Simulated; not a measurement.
Results of a calculation; reference values are marked as such.
Valence configurations of neutral roentgenium (all share [Rn]). Code: a radial shooting solver on a logarithmic mesh with Libxc functionals. Model: scalar-relativistic Kohn-Sham, PBE, spin-polarised, spherical densities, finite nucleus; open shells are filled with parallel spins first (spin-orbit coupling, left out, can overturn this in heavy ions); Fermi nuclear charge, rms radius 6.05 fm (estimated from 0.836 A^(1/3) + 0.57 fm). Energies are relative to 5f14 6d10 7s1; eigenvalues in eV for spin up.

valence,E (eV),moment (Bohr magnetons),e(5f),e(6d),e(7p),e(7s)
5f14 6d10 7s1,0.000,1,-63.120,-6.537,-,-8.609
5f13 6d10 7s2,58.418,1,-71.425,-8.261,-,-9.019
5f12.5 6d10 7s2 7p0.5,94.414,2,-77.174,-10.687,-1.719,-10.595
5f14 6d9 7s2,-1.706,1,-64.840,-7.613,-,-9.054
5f14 6d9.5 7s1 7p0.5,2.763,2,-65.250,-8.377,-1.755,-10.041
5f13 6d10 7s1 7p1,66.469,3,-73.970,-10.842,-2.350,-11.384
5f14 6d10 7p1,7.940,1,-65.623,-8.745,-2.150,-
5f14 6d9.5 7s1.5,-0.883,1,-63.966,-7.065,-,-8.827
5f14 6d8 7s1 7p2,13.119,5,-71.209,-13.263,-3.533,-13.578
5f13.5 6d10 7s1 7p0.5,32.150,2,-68.544,-8.716,-1.724,-10.053

A standard periodic table (an extrapolation for this element) lists [Rn] 5f14 6d10 7s1 as the ground configuration; this level of theory puts 5f14 6d9 7s2 lower, by 1.706 eV. The energies are those of spherical high-spin densities, not of single terms.

Run times: 10 timed runs behind this took 0.4 to 0.48 s of wall time each (median 0.41 s), on one thread (processor not recorded).
